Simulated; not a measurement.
The numbers below are computed, except where a source is named.
Species: Pa38+. Configuration: [Kr] 4d10 4f7.

Code: a radial shooting solver on a logarithmic mesh with Libxc functionals. Model: non-relativistic Kohn-Sham, LDA (Slater exchange, Perdew-Wang correlation), spin-polarised, spherical densities, point nucleus; open shells are filled with parallel spins first (spin-orbit coupling, left out, can overturn this in heavy ions); relativity is left out, which matters for an element this heavy.

Energy parts (hartree):
| part | energy |
|---|---|
| total | -24203.6584 |
| kinetic | 24198.6839 |
| electron-nucleus | -54552.4257 |
| Hartree | 6510.2243 |
| exchange-correlation | -360.1408 |

Orbitals (lengths in bohr, moments of r in powers of bohr; r(max) is where P^2 peaks):
orbital  occ.  eigenvalue (hartree)  <1/r>   r(max)      <r^2>
1s down     1             -3658.653  90.40  0.01104  0.0003692
1s up       1             -3658.652  90.40  0.01104  0.0003692
2s up       1             -675.9839  21.43  0.05975   0.005673
2s down     1             -675.9386  21.43  0.05975   0.005672
2p up       3             -655.6184  21.48  0.04623   0.004165
2p down     3             -655.5907  21.48  0.04622   0.004164
3s up       1             -207.7510  8.464   0.1614    0.03395
3s down     1             -207.2569  8.475   0.1612    0.03389
3p up       3             -197.8755  8.429   0.1512    0.03096
3p down     3             -197.4245  8.439   0.1510    0.03089
3d up       5             -179.4136  8.370   0.1178    0.02343
3d down     5             -179.0822  8.381   0.1177    0.02336
4s up       1             -85.79461  4.018   0.3441     0.1411
4s down     1             -85.33423  4.006   0.3444     0.1416
4p up       3             -81.24626  3.958   0.3397     0.1398
4p down     3             -80.78259  3.945   0.3400     0.1404
4d up       5             -72.87077  3.841   0.3245     0.1340
4d down     5             -72.38789  3.827   0.3249     0.1348
4f up       7             -61.72468  3.655   0.2683     0.1149
4f down     0             -61.15565  3.645   0.2689     0.1158

The highest occupied level is 4f up at -1679.6 eV. The electron density at the nucleus is 5.426e+05 e/bohr^3. Spin moment in Bohr magnetons: 7. The spin density at the nucleus is -9.00 e/bohr^3 (1s -0.01, 2s -4.91, 3s -16.52, 4s 12.44). Summed over all electrons, <r^2> = 3.795 bohr^2, which gives a Langevin (diamagnetic) susceptibility term of -3.01 x 10^-6 cm^3/mol. The density falls to 0.001 e/bohr^3 at r = 1.02 bohr.

Cost: the calculation behind this took 0.28 s of wall time on one thread (processor not recorded).
